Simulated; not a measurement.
Species: Sg I. Configuration: [Rn] 5f14 6d4 7s2. Calculated with a radial shooting solver on a logarithmic mesh with Libxc functionals: scalar-relativistic Kohn-Sham, exchange-only r2SCAN, spin-unpolarised, spherical densities, finite nucleus; meta-GGA in the generalised Kohn-Sham scheme; Fermi nuclear charge, rms radius 5.97 fm (estimated from 0.836 A^(1/3) + 0.57 fm).

Unscreened Slater integrals over Kohn-Sham orbitals (hartree).

integral,value
"F0(6d,6d)",0.38365
"F2(6d,6d)",0.19302
"F4(6d,6d)",0.12531
"F0(6d,7s)",0.32665
"G2(6d,7s)",0.12674
"F0(6d,5f)",0.50051
"F2(6d,5f)",0.13387
"F4(6d,5f)",0.064854
"G1(6d,5f)",0.053105
"G3(6d,5f)",0.043698
"G5(6d,5f)",0.034065
"F0(6d,6p)",0.46887
"F2(6d,6p)",0.20873
"G1(6d,6p)",0.22277
"G3(6d,6p)",0.13834
"F0(7s,7s)",0.29648
"F0(7s,5f)",0.38199
"G3(7s,5f)",0.015297
"F0(7s,6p)",0.36699
"G1(7s,6p)",0.036947
"F0(5f,5f)",1.0523
"F2(5f,5f)",0.52925
"F4(5f,5f)",0.34939
"F6(5f,5f)",0.25818
"F0(5f,6p)",0.76516
"F2(5f,6p)",0.31472
"G2(5f,6p)",0.17220
"G4(5f,6p)",0.13226
"F0(6p,6p)",0.65586
"F2(6p,6p)",0.35818

Derived for the open shells (J is the average intra-shell exchange parameter used in DFT+U). 6d: Racah B = F2/49 - 5 F4/441 = 0.002518 hartree, C = 35 F4/441 = 0.009945 hartree, C/B = 3.95, F4/F2 = 0.649, J = (F2 + F4)/14 = 0.02274 hartree.

The run behind this took 0.15 s of wall time on one thread (processor not recorded).
